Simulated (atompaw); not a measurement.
## At (Z = 85): PAW (atompaw) pseudisation with PBEsol, scalar-relativistic reference atom.

| Quantity | Value |
| --- | --- |
| Element | astatine (At) |
| Generator | atompaw 4.2.0.5 |
| Type | PAW |
| Functional | PBEsol |
| Relativity | scalar-relativistic |
| Frozen core | [Xe] 4f14 5d10 |
| Valence charge | 7 |
| Reference configuration | 6s2 6p4.5 (charge +0.5) |
| Partial waves | 6s (bound): rc 1.58 bohr; 6s channel at 2.15 Ry: rc 1.58 bohr; 6p (bound): rc 2.18 bohr; 6p channel at -0.05 Ry: rc 2.18 bohr; 6d channel at 0.1 Ry: rc 2.18 bohr |
| Local potential | troulliermartins scheme with l = 3 at -0.5 Ry, radius 1.72 bohr |
| Core correction | smooth core density matched at 1.82 bohr |
| Augmentation charge | sinc compensation charge, radius 2.04 bohr; PAW radius 2.18 bohr; waves and projectors: custom rrkj gramschmidtortho |

Calculated quality:

```
Cutoffs needed                                           : 18 Ry and 35 Ry (the cutoffs (Ry, on a coarse ladder) from which the occupation-weighted sum of valence levels, in a spherical-Bessel basis at the reference potential, stays within 10 and 1 mRy of its value at 400 Ry)
Ghost test                                               : ghost states, extra bound levels that the all-electron valence spectrum of the same l lacks: s at -176.1 eV, p at -18.0 eV, d at -1.98 eV; a true bound ghost makes a file unfit for plane-wave use (spherical-Bessel basis up to 400 Ry, 20 bohr box)
Lowest eigenvalue of the overlap operator                : 0.38 (p channel)
Overlap eigenvalues printed by atompaw (projector basis) : 0.229, 0.994, 2.54, 7.94, 32.9
Share of each valence orbital outside the PAW sphere     : 6s 31 %, 6p 62 %
```

Generation and tests took about 8.2 s on one core of a shared server CPU.
